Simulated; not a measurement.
Computed with frozen-core CCSD(T)/cc-pVTZ // PBE0-D3(BJ)/def2-TZVP.

Input:
```yaml
crystal:
  periodic: [false, false, false]
  atoms:
    - { symbol: C, position_ang: [-0.421126, 0.007078, -0.01349] }
    - { symbol: N, position_ang: [0.914831, 0.252002, -0.067808] }
    - { symbol: H, position_ang: [-0.981342, 0.896147, -0.353877] }
    - { symbol: H, position_ang: [-0.668714, -0.845882, -0.676541] }
    - { symbol: H, position_ang: [-0.714006, -0.220706, 1.030914] }
    - { symbol: H, position_ang: [1.870358, -0.088638, 0.080804] }
basis:
  gaussian: { orbitals: cc-pVTZ }
correlation:
  method: ccsd_t
total_charge: 1
magnetization:
  spin_polarized: true
  initial_magnetization: 2
```

Output:

```
Functional definition: HF
653 factors; integrals over basis functions are off by at most 9.8e-4 eV
mean field evaluation 1: about -2562.8450 eV, gradient 2.4e1 eV
mean field evaluation 2: about -2562.8473 eV, gradient 2.4e1 eV
mean field evaluation 4: about -2566.3211 eV, gradient 3.5e0 eV
mean field evaluation 8: about -2566.5540 eV, gradient 1.6e-1 eV
mean field evaluation 16: about -2566.5173 eV, gradient 1.4e0 eV
mean field -2566.55433501 eV, -94.3191321385 hartree, gradient 1.5e-6 eV, S^2 2.029491; 0 other end points of the search recorded, 0 dependent functions left out
2 core orbitals not correlated
reference -2566.55433501 eV, -94.3191321385 hartree; 7, 5 occupied and 107, 109 virtual orbitals, 653 factors
second order -8.34893717 eV of doubles, -0.00000000 eV of singles
cycle   1  -8.91604931 eV  change   -5.7e-1 eV  update   6.8e-2
cycle   2  -9.19091269 eV  change   -2.7e-1 eV  update   2.5e-2
cycle   3  -9.25667656 eV  change   -6.6e-2 eV  update   1.8e-2
cycle   4  -9.25660368 eV  change    7.3e-5 eV  update   8.2e-3
cycle   5  -9.25869185 eV  change   -2.1e-3 eV  update   3.0e-3
cycle   6  -9.25893640 eV  change   -2.4e-4 eV  update   9.0e-4
cycle   7  -9.25882795 eV  change    1.1e-4 eV  update   3.0e-4
cycle   8  -9.25883504 eV  change   -7.1e-6 eV  update   9.1e-5
cycle   9  -9.25882150 eV  change    1.4e-5 eV  update   4.2e-5
cycle  10  -9.25883006 eV  change   -8.6e-6 eV  update   1.8e-5
cycle  11  -9.25883162 eV  change   -1.6e-6 eV  update   7.6e-6
perturbative correction -0.30910089 eV, -0.0113592483 hartree
Total energy: -2576.12226753 eV, -94.6707471732 hartree
```
